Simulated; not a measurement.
Input (PBE0/def2-TZVP):

Input:
```yaml
crystal:
  periodic: [false, false, false]
  atoms:
    - {symbol: Mn, position_ang: [-0.00000000, -0.00000000, -0.48685276]}
    - {symbol: F, position_ang: [0.00000000, 0.00000000, 1.35236876]}
basis:
  gaussian:
    orbitals: def2-TZVP
hamiltonian:
  xc: {name: PBE0}
magnetization: {spin_polarized: true, initial_magnetization: 6}
relax: {f_tol: 0.003, max_steps: 100}
```

Output:

```
Functional definition: PBE0
integrals: 0.02 GiB planned
666 factors; their error is unknown
mean field: 0.25 GiB planned
mean field evaluation 1: about -34027.7677 eV, gradient 2.9e1 eV
mean field evaluation 2: about -34026.4507 eV, gradient 4.3e1 eV
mean field evaluation 4: about -34030.7173 eV, gradient 2.6e0 eV
mean field evaluation 8: about -34030.8537 eV, gradient 6.8e-2 eV
mean field evaluation 16: about -34030.8537 eV, gradient 1.9e-5 eV
mean field -34030.85374337 eV, -1250.6108081278 hartree, gradient 1.9e-5 eV, S^2 12.002727; 0 other end points of the search recorded, 0 dependent functions left out
the calculation of the forces begins
reference -34030.85377815 eV, -1250.6108094058 hartree; 20, 14 occupied and 56, 62 virtual orbitals, 666 factors
relax step   1: F+E_penalty+E_count = -34030.85374337 eV  Δ(F+E_penalty+E_count) = +0.000e0 eV  max|allowed force component| = 1.696e-1 eV/Å  Δτ_max = 0.0000 Å  (27 SCF iters, accepted)
these checks for a lower state are left out or cut short: starts, cluster_reference, orbital_swaps, neighbouring_geometries, increment
integrals: 0.02 GiB planned
666 factors; their error is unknown
mean field: 0.25 GiB planned
mean field -34030.85431199 eV, -1250.6108290242 hartree, gradient 1.3e-5 eV, S^2 12.002733; 0 other end points of the search recorded, 0 dependent functions left out
the calculation of the forces begins
reference -34030.85434674 eV, -1250.6108303011 hartree; 20, 14 occupied and 56, 62 virtual orbitals, 666 factors
relax step   2: F+E_penalty+E_count = -34030.85431199 eV  Δ(F+E_penalty+E_count) = -5.686e-4 eV  max|allowed force component| = 8.391e-2 eV/Å  Δτ_max = 0.0022 Å  (26 SCF iters, accepted)
these checks for a lower state are left out or cut short: starts, cluster_reference, orbital_swaps, neighbouring_geometries, increment
integrals: 0.02 GiB planned
666 factors; their error is unknown
mean field: 0.25 GiB planned
mean field -34030.85449248 eV, -1250.6108356571 hartree, gradient 1.3e-5 eV, S^2 12.002739; 0 other end points of the search recorded, 0 dependent functions left out
the calculation of the forces begins
reference -34030.85452720 eV, -1250.6108369329 hartree; 20, 14 occupied and 56, 62 virtual orbitals, 666 factors
relax step   3: F+E_penalty+E_count = -34030.85449248 eV  Δ(F+E_penalty+E_count) = -1.805e-4 eV  max|allowed force component| = 1.286e-3 eV/Å  Δτ_max = 0.0022 Å  (25 SCF iters, accepted)
integrals: 0.02 GiB planned
666 factors; their error is unknown
mean field: 0.25 GiB planned
mean field evaluation 32: about -34030.8545 eV, gradient 1.3e-5 eV
mean field -34030.85449248 eV, -1250.6108356571 hartree, gradient 1.3e-5 eV, S^2 12.002739; 1 other end points of the search recorded, 0 dependent functions left out
the calculation of the forces begins
reference -34030.85452720 eV, -1250.6108369329 hartree; 20, 14 occupied and 56, 62 virtual orbitals, 666 factors
Total energy: -34030.85452720 eV, -1250.6108369329 hartree
Atom 0 at    -0.000000     0.000000    -0.482437 Å, force    -0.000000    -0.000000    -0.001286 eV/Å
Atom 1 at     0.000000    -0.000000     1.347953 Å, force     0.000000     0.000000     0.001286 eV/Å
Dipole moment:    -0.000000     0.000000    -0.615462 e Å
```
